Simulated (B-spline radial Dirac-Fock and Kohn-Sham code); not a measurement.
**Rn⁸⁺: M4-N45N45 lines in intermediate coupling**

System: the Rn⁸⁺ ion, configuration [Xe] 4f14 5d10.

The computed values come from a radial B-spline solver: multi-electron Dirac-Fock with separately optimised hole states, Breit and Lamb-shift corrections added in first order. The two-hole levels come from diagonalising the Coulomb interaction among the jj configurations; intensities are independent-particle Coulomb rates. Kinetic energies are from the vacuum level. Correlation energy is missing from these numbers.

```
kinetic energy (eV)  J  leading jj holes (weight)  leading LS term (weight)
             1721.1  0                N4N4 (0.98)                ¹S0 (0.52)
             1732.0  2                N4N4 (0.99)                ³F2 (0.59)
             1756.8  4                N4N5 (0.99)                ¹G4 (0.87)
             1757.6  1                N4N5 (1.00)                ³P1 (1.00)
             1759.5  2                N4N5 (0.99)                ³P2 (0.51)
             1763.7  3                N4N5 (1.00)                ³F3 (1.00)
             1779.6  0                N5N5 (0.98)                ³P0 (0.52)
             1788.2  2                N5N5 (1.00)                ¹D2 (0.49)
             1792.0  4                N5N5 (0.99)                ³F4 (0.87)
```

The intensity is shared as follows: 1756.8 eV 29.1 %, 1732.0 eV 25.6 %, 1763.7 eV 14.4 %, 1759.5 eV 13.1 %, 1757.6 eV 8.9 %, 1721.1 eV 8.3 %, 1788.2 eV 0.4 %, 1792.0 eV 0.1 %, 1779.6 eV 0.0 %.

The strongest line, by its leading LS label ¹G4, lies at 1756.8 eV. The mean weight of the leading component is 0.99 in jj and 0.71 in LS coupling, so jj labels describe these levels better.
